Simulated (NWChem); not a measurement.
# AlNH₅O₂Cl; SMILES of its parts N.[Al]([OH])([Cl])[OH]

```xyz
10

Al    -0.1358     0.3044     0.1991
Cl     0.0862    -1.8432     0.0309
O     -1.7539     0.8659    -0.0454
H     -2.4747     0.2281     0.0237
O      0.9183     1.1308     1.2938
H      0.7517     1.0985     2.2430
N      0.8190     0.9695    -1.4529
H      0.1959     1.5449    -2.0207
H      1.1712     0.2043    -2.0286
H      1.6079     1.5417    -1.1474
```
Atoms are numbered in this order, from 1.

Computed with NWChem. All runs use the structure optimised with B3LYP/6-31G* (spherical d).

**Question.** Order these by “highest occupied level (eV)”, lowest first: B3LYP/def2-SVP; B3LYP/def2-SVPD; B3LYP/def2-TZVP.

**Answer.** B3LYP/def2-SVPD (-7.87), B3LYP/def2-TZVP (-7.70), B3LYP/def2-SVP (-7.30)
